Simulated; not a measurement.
Reactions of H4OSeSn (`[OH][SnH2][SeH]`).

Calculated with an electronic-structure code (gas phase, PBE0-D4/def2-TZVP geometries, no zero-point term in ΔE). CCSD(T)/CBS is the MP2 limit (def2-TZVPP, def2-QZVPP) plus CCSD(T) − MP2 in def2-TZVPP, frozen cores. This one scheme is used for every species. Functionals use def2-TZVPP. def2 core potentials past Kr. For Se, Sn, Zr outer-core shells are correlated without core-valence functions, which leaves a few kJ/mol of doubt a bond. Scalar relativity is left out up to krypton. Each species was taken in one conformer, which may not be the lowest.

```tsv
reaction	CCSD(T)/CBS(def2) (kcal/mol)
`[OH][SnH2][SeH]` + `C#CO` → `[OH][SnH3]` + `OC#C[SeH]`	32.5
`[OH][SnH2][SeH]` + `CN[SiH3]` → `[OH][SnH2][NH][SiH3]` + `C[SeH]`	7.6
`[OH][SnH2][SeH]` + `CN[SiH3]` → `C[NH][SnH2][OH]` + `[SiH3][SeH]`	?
`[OH][SnH2][SeH]` + `[F][Zr]([SeH])([SeH])[SeH]` → `[SeH][Zr]([SeH])([SeH])[SeH]` + `[OH][SnH2][F]`	20.3
`[OH][SnH2][SeH]` + `CC(Cl)Cl` → `[CH3][SnH2][SeH]` + `OC(Cl)Cl`	17.0
`[OH][SnH2][SeH]` + `BC(=C)C` → `[BH2][SnH2][OH]` + `C=C(C)[SeH]`	?
`[OH][SnH2][SeH]` + `C=C(O)CO` → `C=C([SeH])CO` + `[OH][SnH2][OH]`	10.9
`[OH][SnH2][SeH]` + CH₃OH → `OC[SeH]` + `[OH][SnH3]`	30.9
`[OH][SnH2][SeH]` + `[AlH2][CH]1C[SiH2]1` → `[OH][SnH2][AlH2]` + `[SeH]C1C[SiH2]1`	28.4
`[OH][SnH2][SeH]` + `CO[SiH](N)F` → `N[SiH](F)[SeH]` + `C[O][SnH2][OH]`	?
```

Fill in the missing values. (Estimate.)

The program gave: `[OH][SnH2][SeH]` + `CN[SiH3]` → `C[NH][SnH2][OH]` + `[SiH3][SeH]`: +16.2 kcal/mol; `[OH][SnH2][SeH]` + `BC(=C)C` → `[BH2][SnH2][OH]` + `C=C(C)[SeH]`: +37.6 kcal/mol; `[OH][SnH2][SeH]` + `CO[SiH](N)F` → `N[SiH](F)[SeH]` + `C[O][SnH2][OH]`: +28.0 kcal/mol.

Largest T1 diagnostic: 0.015, for `[F][Zr]([SeH])([SeH])[SeH]`.

Wall times of runs on species here (5 to 11 atoms): PBE0-D4/def2-TZVPP single point (29 runs), 0.45 to 5.5 s each on 2 to 4 threads, plus one NVIDIA H100 GPU for 2 of the runs; CCSD(T)/def2-QZVPP single point (3 runs), 33 s to 1.9 min each on 2 to 4 threads. They ran on various AMD EPYC and Arm Neoverse processors (where recorded). Some hosts and some GPUs were shared, so the times are rough. The program was a development build.
